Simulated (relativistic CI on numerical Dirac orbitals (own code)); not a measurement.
Calculated at this level of theory: Dirac-Coulomb-Breit CI, separate exchange-only KLI orbitals for each configuration, model QED, unscaled Slater integrals (own radial code, finite nucleus).

Configurations in the expansion (outside the closed core [Kr] 4d10 4f14 5s2): 5p6 5d10 6s, 5p6 5d10 5f, 5p6 5d10 6p, 5p6 5d10 6d, 5p6 5d9 6s 5f, 5p6 5d10 6f, 5p6 5d9 6s2, 5p6 5d10 5g, 5p6 5d10 6g, 5p6 5d9 6s 5g, 5p6 5d10 7s, 5p5 5d10 6s 5f, 5p6 5d9 6s 6p, 5p6 5d10 7p, 5p6 5d10 7d, 5p6 5d9 6s 6d, 5p5 5d10 6s 5g, 5p6 5d10 8s. Double excitations out of closed p, d and f shells are left out; levels of such configurations are missing from the list, as are those of other unlisted configurations, and high levels can miss mixing partners.

At this charge transitions that keep the count of f electrons are usually good to a few per cent. Levels that differ in their count of f electrons can be misplaced by several ten thousand cm⁻¹, since the correlation energy of f electrons is missing or only estimated; rates across such gaps can be off by orders of magnitude.

Outline of the computed level scheme of No XXIV. Lowest level of each configuration: 5p6 5d10 6s 2S_1/2 at 0.000 eV; 5p6 5d10 5f 2F°_5/2 at 7.868 eV; 5p6 5d10 6p 2P°_1/2 at 36.373 eV; 5p6 5d10 6d 2D_3/2 at 134.682 eV; 5p6 5d9 6s 5f 4P°_1/2 at 149.606 eV; 5p6 5d9 6s2 2D_5/2 at 151.439 eV; 5p6 5d10 5g 2G_7/2 at 165.022 eV.

Some strong electric-dipole decays among the lowest 45 levels: 5p6 5d10 5g 2G_7/2 → 5p6 5d10 5f 2F°_5/2 (9.7e+11 s⁻¹); 5p6 5d10 5g 2G_9/2 → 5p6 5d10 5f 2F°_7/2 (9.5e+11 s⁻¹); 5p6 5d10 6d 2D_3/2 → 5p6 5d10 6p 2P°_1/2 (3.3e+11 s⁻¹); 5p6 5d10 6d 2D_3/2 → 5p6 5d10 5f 2F°_5/2 (1.9e+11 s⁻¹); 5p6 5d9 6s 5f 4D°_1/2 → 5p6 5d10 6s 2S_1/2 (1.9e+11 s⁻¹); 5p6 5d9 6s 5f 4D°_3/2 → 5p6 5d10 6s 2S_1/2 (1.9e+11 s⁻¹); 5p6 5d10 6d 2D_5/2 → 5p6 5d10 5f 2F°_7/2 (1.8e+11 s⁻¹); 5p6 5d10 6d 2D_5/2 → 5p6 5d10 6p 2P°_3/2 (1.4e+11 s⁻¹).

LS names give the leading component of a level, which can be under half, so a name can repeat, a term be missing and a line seem to break the LS rules.

Timing: the run behind this needed 2.6 s of wall time on one thread of Intel Xeon Platinum 8488C (Sapphire Rapids). The host was shared with other jobs.
